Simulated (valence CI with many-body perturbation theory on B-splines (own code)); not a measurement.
# Level structure of Ac6+

Calculated by relativistic CI+MBPT: five valence electrons over a frozen Dirac-Fock core [Xe] 4f14 5d10, radial functions for each j: 9 s, 9 p, 8 d, 6 f, 3 g, 1 h, with the one-electron correlation potential Σ1, the two-electron term Σ2, the three-electron term Σ3, Breit, model QED; selected CI, second order for the rest, scaled by the run's own slope (own B-spline code, finite nucleus).

With an open or low-lying f shell, different configurations can be misplaced against each other by up to about 5,000 cm⁻¹. No measured levels were compared; by estimate levels hold to about 250 cm⁻¹ or 0.2 % of their energy and the worst to 1 %, as in measured heavy ions of charge 2 to 7; those with d or f electrons hold less well. Core correlation moves these levels by up to 12000 cm⁻¹, and in measured spectra 5 to 20 % of such shifts remained as error; rates that hang on mixing are uncertain with them. Among the levels kept, up to 470 cm⁻¹ of a level comes from second order outside the variational space, and about a tenth of that is noise between levels of different J, which matters for small intervals.

Levels 46 to 54 of 54, with energies above the lowest level, (6s^2 6p1/2^2 6p3/2) J=3/2. "Leading %" is the weight of the configuration and term that name the level; weights of strongly mixed levels are sums over their largest components and can fall short. In the jj column 3d3/2^4 stands for four electrons in 3d with j = 3/2. Lifetimes count E1, E2, E3, M1 and M2 decay at the calculated energies, and are blank where another channel may lead or the interval is too uncertain; long ones can be off by a factor of two.

| No. | Configuration | Term | J | E (cm⁻¹) | Leading % | g | Lifetime | Leading jj |
| --- | --- | --- | --- | --- | --- | --- | --- | --- |
| 46 | 6s²6p²6d | ⁴D | 3/2 | 266560 | 21 | 1.207 | 67.8 ps | 6s^2 6p1/2 6p3/2 6d5/2 (43 %) |
| 47 | 5f6s²6p² | ²G° | 9/2 | 269270 | 47 | 1.043 | 18.1 μs | 5f5/2 6s^2 6p3/2^2 (92 %) |
| 48 | 5f6s²6p² | ²P° | 1/2 | 270750 | 54 | 0.370 | 3.08 μs | 5f5/2 6s^2 6p3/2^2 (91 %) |
| 49 | 6s²6p²6d | ²F | 7/2 | 270950 | 42 | 1.076 | 53.2 ps | 6s^2 6p1/2 6p3/2 6d5/2 (78 %) |
| 50 | 6s²6p²6d | ²S | 1/2 | 271340 | 36 | 1.872 | 37.9 ps | 6s^2 6p1/2 6p3/2 6d5/2 (44 %) |
| 51 | 6s²6p²6d | ²F | 5/2 | 271890 | 26 | 1.139 | 30.7 ps | 6s^2 6p1/2 6p3/2 6d5/2 (42 %) |
| 52 | 5f6s²6p² | ²P° | 3/2 | 274640 | 51 | 1.172 | 952 ns | 5f7/2 6s^2 6p3/2^2 (77 %) |
| 53 | 5f6s²6p² | ²D° | 5/2 | 276270 | 54 | 1.114 | 1.04 μs | 5f7/2 6s^2 6p3/2^2 (78 %) |
| 54 | 6s²6p²6d | ²D | 3/2 | 276700 | 37 | 1.069 | 52.2 ps | 6s^2 6p1/2 6p3/2 6d5/2 (69 %) |

Timing: the run behind this took 12 min on one thread of Intel Xeon at 2.3 GHz. The host was shared with other jobs, which can slow a run.
